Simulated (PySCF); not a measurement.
Ligand series Ni2+ H2O-NH3. Gas-phase values, no solvent. One relaxed conformer stands for each flexible species; it need not be the lowest. Multiplicities are imposed; where one is given, others were not computed.

The highest occupied spin orbital from two functionals at the same geometries (PBE-D3(BJ)/def2-SVP), both in PySCF: PBE-D3(BJ)/def2-TZVP and B3LYP-D3(BJ)/def2-TZVP. B3LYP has the VWN-RPA correlation part, as in Gaussian. 

```
species                                                                                                                      PBE-D3(BJ)/def2-TZVP (eV)  B3LYP-D3(BJ)/def2-TZVP (eV)
---------------------------------------------------------------------------------------------------------------------------  -------------------------  ---------------------------
2 of 6 H2O replaced by NH3, multiplicity 3 ([Ni(H2O)4(NH3)2]2+ (triplet))                                                                       -13.94                       -15.89
4 of 6 H2O replaced by NH3, multiplicity 3 ([Ni(H2O)2(NH3)4]2+ (triplet))                                                                       -12.93                       -14.81
5 of 6 H2O replaced by NH3, multiplicity 3 ([Ni(H2O)(NH3)5]2+ (triplet))                                                                        -12.82                       -14.76
```

Over these rows, drawn at random from the members with no instability flagged (it was tested for open shells, ions and some series alone), PBE minus B3LYP-D3(BJ): mean +1.92 eV, from +1.88 eV to +1.95 eV.
